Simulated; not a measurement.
`FC[Se][SiH3]` + CH₄ → `CC[Se][SiH3]` + H–F  (formal exchange of groups at a C–F bond)

Calculated with an electronic-structure code (gas phase, PBE0-D4/def2-TZVP geometries, no zero-point term in ΔE). CCSD(T)/CBS is the MP2 limit (def2-TZVPP, def2-QZVPP) plus CCSD(T) − MP2 in def2-TZVPP, frozen cores. This one scheme is used for every species. Functionals use def2-TZVPP. B3LYP here is the variant with VWN-RPA as its local correlation; programs differ in this. For Se outer-core shells are correlated without core-valence functions, which leaves a few kJ/mol of doubt a bond. Scalar relativity is left out up to krypton. One conformer a species, not always the lowest.

```csv
level,ΔE (kJ/mol),difference from CCSD(T)/CBS
PBE-D4,-33.2,17.4
r2SCAN,-30.0,20.6
PBE0,-36.8,13.8
B3LYP,-24.6,26.0
HF/def2-TZVPP,-29.2,21.4
MP2/def2-TZVPP,-57.1,-6.5
SCS-MP2/def2-TZVPP,-48.6,2.0
CCSD/def2-TZVPP,-46.0,4.6
HF/def2-QZVPP,-29.4,21.2
MP2/def2-QZVPP,-59.4,-8.8
CCSD(T)/CBS,-50.6,0
```

Largest T1 diagnostic among the species: 0.011.

In def2-TZVPP, CCSD(T) changes the Hartree–Fock value by −17.6 kJ/mol (the triples alone add −0.8 kJ/mol) and MP2 changes it by −27.9 kJ/mol. The D4 term adds −6.9 kJ/mol with B3LYP and −3.8 kJ/mol with PBE0; it sums over pairs of atoms, weighted by their polarisabilities, and B3LYP, whose exchange is more repulsive, gets the larger term.

CCSD(T)/CBS has its own doubt, a few kJ/mol and more with outer-core shells, so smaller differences from it don't rank the levels.

Wall times of runs on species here (2 to 12 atoms): PBE-D4/def2-TZVPP single point (4 runs), 0.2 to 2.9 s each; PBE0-D4/def2-TZVP vibrational analysis (3 runs), 1.2 s to 3.2 min each; PBE0-D4/def2-TZVP relaxation (4 runs), 0.76 to 32 s each; CCSD(T)/def2-TZVPP single point (4 runs), 0.25 s to 3.5 min each. They ran on 2 to 4 threads of AMD EPYC 7B13 or Arm Neoverse V1 (where recorded). Some hosts were shared with other jobs. The program was a development build.
